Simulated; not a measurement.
The francium ion Fr2+, configuration [Hg] 6p4 6f1 (not the ground configuration). Method: Dirac Kohn-Sham, PBE, spin-unpolarised, spherical densities, finite nucleus; open shells fill j = l - 1/2 first; Fermi nuclear charge, rms radius 5.6951 fm; computed with a radial shooting solver on a logarithmic mesh with Libxc functionals.

Radial electron density D(r) = 4 pi r^2 rho(r):

r (bohr),D(r) (e/bohr)
0.001336,25.29
0.001568,31.13
0.001855,38.42
0.002194,46.97
0.002595,56.80
0.00307,67.80
0.003632,79.73
0.004296,92.12
0.005082,104.3
0.006011,115.3
0.007111,124.1
0.008345,129.4
0.009872,131.2
0.01168,129.1
0.01381,124.0
0.01634,118.5
0.01933,115.5
0.02287,118.4
0.02705,128.5
0.032,143.8
0.03785,158.7
0.04478,165.9
0.05255,161.6
0.06216,147.9
0.07353,135.0
0.08698,134.2
0.1029,146.5
0.1217,158.3
0.144,152.2
0.1703,126.4
0.2015,100.4
0.2383,94.68
0.2797,105.2
0.3309,110.4
0.3914,94.55
0.463,66.43
0.5477,44.41
0.6479,34.98
0.7664,31.24
0.9066,25.89
1.072,18.59
1.269,12.33
1.501,8.389
1.761,6.023
2.083,4.006
2.464,2.252
2.915,1.003
3.448,0.3557
4.079,0.1373
4.826,0.1281
5.708,0.1772
6.753,0.1977
7.988,0.1547
9.374,0.08340
11.09,0.02938
13.12,0.006490
15.52,0.0008266

D(r) has 5 maxima, at r = 0.00979, 0.0455, 0.127, 0.320, 6.59 bohr, and minima at 0.0196, 0.0809, 0.227, 4.45 bohr, inside which lie 2.06, 11.00, 30.06, 84.10 electrons.

The run behind this took 0.2 s of wall time on one thread (processor not recorded).
